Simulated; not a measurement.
The numbers below are computed, except where a source is named.
All-electron atom: the oxygen ion O2+ in [He] 2s2 2p2 (the NIST ground configuration).

Level of theory: scalar-relativistic Kohn-Sham, r2SCAN, spin-polarised, spherical densities, finite nucleus; open shells are filled with parallel spins first; meta-GGA in the generalised Kohn-Sham scheme; Fermi nuclear charge, rms radius 2.6991 fm (a radial shooting solver on a logarithmic mesh with Libxc functionals).

Energy parts (eV):
total: -1994.104
kinetic: 1993.093
electron-nucleus: -4515.394
Hartree: 730.136
exchange-correlation: -201.939

Orbitals (lengths in bohr, moments of r in powers of bohr; r(max) is where P^2 peaks; r(90%) holds 90 % of the orbital's charge):
1s up: occ. 1; eigenvalue (eV) -563.8770; <r^2> 0.05375; <r> 0.1994; r(max) 0.1292; r(90%) 0.357
1s down: occ. 1; eigenvalue (eV) -561.5777; <r^2> 0.05309; <r> 0.1984; r(max) 0.1290; r(90%) 0.355
2s up: occ. 1; eigenvalue (eV) -61.9569; <r^2> 1.224; <r> 1.016; r(max) 0.8257; r(90%) 1.59
2s down: occ. 1; eigenvalue (eV) -55.6955; <r^2> 1.310; <r> 1.050; r(max) 0.8443; r(90%) 1.65
2p up: occ. 2; eigenvalue (eV) -45.7587; <r^2> 1.204; <r> 0.9855; r(max) 0.7391; r(90%) 1.63
2p down: occ. 0; eigenvalue (eV) -39.2450; <r^2> 1.347; <r> 1.040; r(max) 0.7747; r(90%) 1.73

The highest occupied level is 2p up at -45.759 eV. The electron density at the nucleus is 324.9 e/bohr^3 (large components only).

Run time: the run behind this took 0.13 s of wall time on one thread (processor not recorded).
